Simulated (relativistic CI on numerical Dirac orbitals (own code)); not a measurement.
# Inner-shell lines of Lu XLIX

Method of calculation: Dirac-Coulomb-Breit CI, KLI orbitals optimised for each configuration, QED by a radiative potential, valence Slater integrals scaled by 0.9 (own radial code, finite nucleus).

CI space (outside the closed core 2s2 2p6 3s2 3p6): 1s²3d⁵, 1s3d⁵4p. Levels of other configurations are missing.

The table holds the strongest lines. The upper levels have an inner-shell vacancy. Auger decay, open to those above the ionisation limit, is not computed, and radiative decays to configurations outside the model are missing too. Absolute energies can be off by a few tenths of a per cent, and at this charge the scaling can make term splittings too narrow, so close lines can change order. LS names give the leading component, which can be well under half, for lower levels too. Brackets number the levels in order of energy.

| E (eV) | Upper | Lower | A (s⁻¹) | gA (s⁻¹) |
| --- | --- | --- | --- | --- |
| 63749.4 | 1s3d⁵4p ²K°15/2 [93] | 1s²3d⁵ ²I13/2 [15] | 6.22e+14 | 9.95e+15 |
| 63754.7 | 1s3d⁵4p ²I°13/2 [214] | 1s²3d⁵ ²H11/2 [30] | 6.22e+14 | 8.70e+15 |
| 63847.2 | 1s3d⁵4p ⁴D°7/2 [81] | 1s²3d⁵ ⁴P5/2 [1] | 1.34e+15 | 1.08e+16 |
| 63850.0 | 1s3d⁵4p ⁶P°7/2 [144] | 1s²3d⁵ ⁶S5/2 [2] | 1.31e+15 | 1.05e+16 |
| 63851.1 | 1s3d⁵4p ⁴F°9/2 [163] | 1s²3d⁵ ⁴G7/2 [3] | 1.07e+15 | 1.07e+16 |
| 63851.4 | 1s3d⁵4p ⁴H°13/2 [168] | 1s²3d⁵ ²H11/2 [4] | 7.19e+14 | 1.01e+16 |
| 63851.4 | 1s3d⁵4p ²G°9/2 [204] | 1s²3d⁵ ²F7/2 [9] | 1.29e+15 | 1.29e+16 |
| 63851.8 | 1s3d⁵4p ²H°11/2 [187] | 1s²3d⁵ ²G9/2 [6] | 1.17e+15 | 1.40e+16 |
| 63852.3 | 1s3d⁵4p ²G°9/2 [189] | 1s²3d⁵ ²G9/2 [6] | 8.91e+14 | 8.91e+15 |
| 63852.7 | 1s3d⁵4p ²H°11/2 [174] | 1s²3d⁵ ²H11/2 [4] | 8.54e+14 | 1.02e+16 |
| 63853.4 | 1s3d⁵4p ⁶P°7/2 [249] | 1s²3d⁵ ⁶S5/2 [11] | 1.32e+15 | 1.05e+16 |
| 63853.5 | 1s3d⁵4p ⁴F°9/2 [267] | 1s²3d⁵ ⁴D7/2 [13] | 9.82e+14 | 9.82e+15 |
| 63853.7 | 1s3d⁵4p ²G°7/2 [208] | 1s²3d⁵ ²F7/2 [9] | 1.22e+15 | 9.73e+15 |
| 63854.6 | 1s3d⁵4p ⁴G°11/2 [270] | 1s²3d⁵ ²I11/2 [12] | 7.85e+14 | 9.42e+15 |
| 63854.7 | 1s3d⁵4p ⁴H°11/2 [279] | 1s²3d⁵ ⁴G9/2 [14] | 9.90e+14 | 1.19e+16 |
| 63854.9 | 1s3d⁵4p ⁴H°13/2 [272] | 1s²3d⁵ ²I11/2 [12] | 1.16e+15 | 1.62e+16 |
| 63855.2 | 1s3d⁵4p ⁴G°11/2 [318] | 1s²3d⁵ ²H9/2 [19] | 1.22e+15 | 1.47e+16 |
| 63855.3 | 1s3d⁵4p ²G°7/2 [309] | 1s²3d⁵ ²F5/2 [18] | 1.10e+15 | 8.76e+15 |
| 63855.3 | 1s3d⁵4p ²K°15/2 [289] | 1s²3d⁵ ²I13/2 [15] | 1.19e+15 | 1.90e+16 |
| 63855.6 | 1s3d⁵4p ²I°13/2 [291] | 1s²3d⁵ ²I13/2 [15] | 1.13e+15 | 1.58e+16 |
| 63856.0 | 1s3d⁵4p ²H°11/2 [358] | 1s²3d⁵ ²G9/2 [25] | 1.22e+15 | 1.47e+16 |
| 63856.0 | 1s3d⁵4p ²G°9/2 [359] | 1s²3d⁵ ²G9/2 [25] | 1.06e+15 | 1.06e+16 |
| 63856.0 | 1s3d⁵4p ²G°9/2 [349] | 1s²3d⁵ ²G7/2 [23] | 1.20e+15 | 1.20e+16 |
| 63856.1 | 1s3d⁵4p ²H°9/2 [323] | 1s²3d⁵ ²H9/2 [19] | 1.01e+15 | 1.01e+16 |
| 63856.2 | 1s3d⁵4p ²H°9/2 [333] | 1s²3d⁵ ²G7/2 [20] | 1.10e+15 | 1.10e+16 |
| 63856.5 | 1s3d⁵4p ²F°7/2 [377] | 1s²3d⁵ ²D5/2 [27] | 1.27e+15 | 1.02e+16 |
| 63856.7 | 1s3d⁵4p ²F°7/2 [360] | 1s²3d⁵ ²G9/2 [25] | 1.25e+15 | 9.98e+15 |
| 63857.2 | 1s3d⁵4p ⁴F°9/2 [396] | 1s²3d⁵ ²F7/2 [29] | 1.18e+15 | 1.18e+16 |
| 63857.5 | 1s3d⁵4p ⁴D°7/2 [385] | 1s²3d⁵ ⁴P5/2 [28] | 1.26e+15 | 1.01e+16 |
| 63858.2 | 1s3d⁵4p ²H°11/2 [402] | 1s²3d⁵ ²H11/2 [30] | 1.03e+15 | 1.23e+16 |
| 63858.5 | 1s3d⁵4p ²H°11/2 [417] | 1s²3d⁵ ²G9/2 [32] | 1.15e+15 | 1.38e+16 |
| 63859.7 | 1s3d⁵4p ⁴H°13/2 [407] | 1s²3d⁵ ²H11/2 [30] | 6.56e+14 | 9.18e+15 |
| 63860.0 | 1s3d⁵4p ²H°9/2 [408] | 1s²3d⁵ ²H11/2 [30] | 9.32e+14 | 9.32e+15 |
| 63861.3 | 1s3d⁵4p ²H°9/2 [435] | 1s²3d⁵ ²G7/2 [34] | 1.12e+15 | 1.12e+16 |
| 63861.5 | 1s3d⁵4p ²G°9/2 [423] | 1s²3d⁵ ²G9/2 [32] | 9.05e+14 | 9.05e+15 |

Run time: the calculation behind this needed 0.88 s (wall time) on one thread (processor not recorded).
